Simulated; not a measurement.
Vertical singlet–triplet gap (eV) of eight halogen compounds: PBE beside CAM-B3LYP, computed with an electronic-structure code for isolated molecules in the bases named; differences from unrounded values. The eight are the first of their class met in an unordered collection, after screening for sound electronic states; none was chosen by its value. Functionals give these values as differences of separate SCF runs (ΔSCF), EOM-CCSD as a root; each molecule has one DFT geometry for both levels.

```
molecule                                                        basis  CAM-B3LYP   PBE  difference
----------------------------------------------------------  ---------  ---------  ----  ----------
2-bromoprop-1-ene (C₃H₅Br), SMILES C(Br)(=C)C               def2-SVPD       4.11  4.12        0.01
(E)-2-chlorobut-2-ene (C₄H₇Cl), SMILES C/C=C(\C)Cl          def2-SVPD       4.09  4.11        0.01
2-bromo-1,1-difluoroethane (C₂H₃BrF₂), SMILES FC(F)CBr      def2-SVPD       5.75  5.52       -0.23
C3HClF2, SMILES FC=C=C(F)Cl                                 def2-SVPD       4.17  4.15       -0.02
(Z)-1,3,3-trifluoroprop-1-ene (C3H3F3), SMILES FC(/C=C\F)F  def2-SVPD       4.38  4.44        0.06
C3H3ClF2, SMILES [C@@H]1(F)[C@@H](Cl)[C@@H]1F               def2-SVPD       6.10  5.27       -0.83
3-bromobuta-1,2-diene (C₄H₅Br), SMILES C(Br)(=C=C)C         def2-SVPD       4.09  3.68       -0.41
1-fluoro-1-methylcyclopropane (C₄H₇F), SMILES CC1(F)CC1     def2-SVPD       7.69  6.90       -0.78
```

PBE lies below CAM-B3LYP in 5 and above it in 3 of the eight; the mean signed difference is -0.27 and the largest -0.83 eV.
